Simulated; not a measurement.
Values are calculated unless marked as measured or tabulated.
Question: Po I, 84 electrons, occupied as [Xe] 4f14 5d9.75 6s2 6p4 7s0.25 (fractional occupations, a model configuration). Level of theory: Dirac Kohn-Sham, PBEsol, spin-unpolarised, spherical densities, finite nucleus; open shells fill j = l - 1/2 first; Fermi nuclear charge, rms radius 5.5628 fm (a radial shooting solver on a logarithmic mesh with Libxc functionals). Some entries of the table are withheld. Estimate them.

orbital  occ.  eigenvalue (hartree)  <r> (bohr)
1s1/2       2             -3417.890     0.01555
2s1/2       2             -616.4280     0.06470
2p1/2       2             -592.8973     0.05292
2p3/2       4             -502.6858     0.06209
3s1/2       2             -149.6349      0.1682
3p1/2       2             -138.9091      0.1587
3p3/2       4             -118.6435      0.1754
3d3/2       4             -100.9894      0.1521
3d5/2       6             -96.70786      0.1572
4s1/2       2             -34.83398      0.3701
4p1/2       2             -30.13602      0.3705
4p3/2       4             -25.10465      0.4054
4d3/2       4             -17.44275      0.4080
4d5/2       6             -16.50366      0.4190
4f5/2       6              -6.53488      0.4261
5s1/2       2                   (1)      0.8096
4f7/2       8              -6.31513      0.4321
5p1/2       2              -4.69809         (2)
5p3/2       4              -3.69537         (3)
5d3/2       4              -1.35002       1.149
5d5/2    5.75              -1.22216       1.189
6s1/2       2              -0.65789       2.041
6p1/2       2              -0.30589       2.492
6p3/2       2              -0.21149       2.877
7s1/2    0.25              -0.03761       7.249

Answer: 
(1) 5s1/2 eigenvalue (hartree): -6.35738
(2) 5p1/2 <r> (bohr): 0.8584
(3) 5p3/2 <r> (bohr): 0.9458

The calculation behind this needed 0.25 s of wall time on one thread (processor not recorded).
